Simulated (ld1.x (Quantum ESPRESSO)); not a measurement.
## Scattering properties, TM potential for thorium

ld1.x (Quantum ESPRESSO) 7.5 input, shortened:

```
&input
   title='Th', zed=90., rel=1, dft='PZ', iswitch=3,
   config='[Rn] 5f0 6d2 7s1.5 7p0'
 /
 &inputp
   pseudotype=2, tm=.true., lloc=-2, rcloc=1.20,
   nlcc=.true., new_core_ps=.true., rcore=0.75
 /
4
6S  1  0   2.00   0.00  1.50  1.50  0.0
6P  2  1   6.00   0.00  2.65  2.65  0.0
6D  3  2   2.00   0.00  3.30  3.30  0.0
5F  4  3   0.00   0.00  1.20  1.20  0.0
 &test
   configts(1)='5f0 6s2 6p6 6d2 7s1.5 7p0'
 /
```

Occupied shells without a wave of their own: 7s. They enter only through the test configuration that unscreens the potential, and ld1.x also counts them in the model core charge.

The phase is arctan(r·u′/u) with u = r·R(r), unwrapped; energies in Ry, scanned from -6 to 5 Ry. A pole is an energy at which the radial function vanishes at the test radius. The pseudo phase is shifted by a multiple of π to meet the all-electron one at the reference energy, and phase errors are pseudo minus all-electron; the curves can meet again beyond the range given. Levels narrower than the energy grid can be missing from the lists of poles.

Problem. For each channel, where are the poles, and over which energies does the pseudopotential scatter like the atom?

Solution.

```csv
channel,radius (bohr),reference energy (Ry),"poles, all-electron","poles, pseudo",unbroken range about the reference energy with phases within 0.05 rad,phase error 1 Ry above the reference energy (rad)
s,3.60,-3.61,"-3.59, 0.88","-3.59, 0.85",below 2.6,-0.000
p,3.60,-1.94,"-1.86, 2.11","-1.86, -1.70, 2.25",below -1.8,-3.129
d,3.60,-0.44,"0.06, 4.08","0.05, 1.45, 4.74",below 0.7,-0.031
f,3.60,-0.51,"-0.45, 2.40","-0.45, 2.40",the whole range,+0.000
```

Note: ghost states, extra bound levels that the all-electron valence spectrum of the same l lacks: s at -122.6 eV, p at -23.4 eV. A true bound ghost makes a file unfit for plane-wave use. ld1.x takes every shell without a wave as core, so the model core holds the 7s electrons as well and exchange and correlation see them twice. This cancels in the reference configuration, but the file is broken for other ones, and its errors say nothing about a proper core correction.

Phases in the s channel:

| E (Ry) | all-electron | pseudo |
| --- | --- | --- |
| -6.00 | 1.446 | 1.446 |
| -5.74 | 1.443 | 1.443 |
| -5.48 | 1.439 | 1.439 |
| -5.22 | 1.435 | 1.435 |
| -4.96 | 1.430 | 1.430 |
| -4.70 | 1.425 | 1.425 |
| -4.44 | 1.418 | 1.418 |
| -4.18 | 1.410 | 1.410 |
| -3.92 | 1.397 | 1.397 |
| -3.66 | 1.299 | 1.299 |
| -3.40 | -1.728 | -1.728 |
| -3.14 | -1.748 | -1.748 |
| -2.88 | -1.763 | -1.763 |
| -2.62 | -1.780 | -1.780 |
| -2.36 | -1.799 | -1.799 |
| -2.10 | -1.823 | -1.823 |
| -1.84 | -1.856 | -1.856 |
| -1.58 | -1.903 | -1.904 |
| -1.32 | -1.978 | -1.979 |
| -1.06 | -2.115 | -2.117 |
| -0.80 | -2.434 | -2.441 |
| -0.54 | -3.279 | -3.299 |
| -0.28 | -4.111 | -4.123 |
| -0.02 | -4.424 | -4.431 |
| 0.24 | -4.562 | -4.567 |
| 0.50 | -4.640 | -4.645 |
| 0.76 | -4.693 | -4.697 |
| 1.02 | -4.734 | -4.738 |
| 1.28 | -4.769 | -4.774 |
| 1.54 | -4.802 | -4.809 |
| 1.80 | -4.838 | -4.847 |
| 2.06 | -4.879 | -4.893 |
| 2.32 | -4.935 | -4.957 |
| 2.58 | -5.018 | -5.062 |
| 2.84 | -5.171 | -5.275 |
| 3.10 | -5.531 | -5.860 |
| 3.36 | -6.448 | -6.910 |
| 3.62 | -7.207 | -7.389 |
| 3.88 | -7.485 | -7.570 |
| 4.14 | -7.610 | -7.660 |
| 4.40 | -7.680 | -7.716 |
| 4.66 | -7.726 | -7.754 |
| 4.92 | -7.759 | -7.782 |

Cost: the run behind this took 8 s (wall time) on one thread (processor not recorded).
